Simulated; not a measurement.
The numbers below are computed, except where a source is named.
K3+, 16 electrons, occupied as [Ne] 3s2 3p4.

Level of theory: Dirac Kohn-Sham, PBE, spin-unpolarised, spherical densities, finite nucleus; open shells fill j = l - 1/2 first; Fermi nuclear charge, rms radius 3.4349 fm (a radial shooting solver on a logarithmic mesh with Libxc functionals).

Energy parts (Ry):
part                       energy
total                 -1198.08329
kinetic                1206.60319
electron-nucleus      -2805.91513
Hartree                 465.56373
exchange-correlation    -64.33507

Orbitals (lengths in bohr, moments of r in powers of bohr; <r^-3> diverges for s and p1/2; r(max) is where P^2 peaks):
| orbital | occ. | eigenvalue (Ry) | r(max) | <r^2> | <r> | <r^-3> |
|---|---|---|---|---|---|---|
| 1s1/2 | 2 | -262.0745 | 0.05301 | 0.008836 | 0.08104 | - |
| 2s1/2 | 2 | -29.09051 | 0.3180 | 0.1775 | 0.3870 | - |
| 2p1/2 | 2 | -23.85942 | 0.2611 | 0.1503 | 0.3482 | - |
| 2p3/2 | 4 | -23.64603 | 0.2630 | 0.1523 | 0.3506 | 153.4 |
| 3s1/2 | 2 | -5.31926 | 1.052 | 1.654 | 1.201 | - |
| 3p1/2 | 2 | -4.04075 | 1.102 | 1.938 | 1.290 | - |
| 3p3/2 | 2 | -4.01662 | 1.107 | 1.956 | 1.296 | 17.45 |
| 3d3/2 | 0 | -2.16174 | 1.200 | 2.928 | 1.555 | 1.264 |
| 3d5/2 | 0 | -2.15995 | 1.201 | 2.933 | 1.556 | 1.257 |
| 4s1/2 | 0 | -1.67715 | 2.750 | 9.831 | 2.958 | - |

The highest occupied level is 3p3/2 at -54.649 eV. The density falls to 0.001 e/bohr^3 at r = 2.89 bohr. The electron density at the nucleus is 5198 e/bohr^3.

Time and hardware: the calculation behind this took 0.1 s of wall time on one thread (processor not recorded).
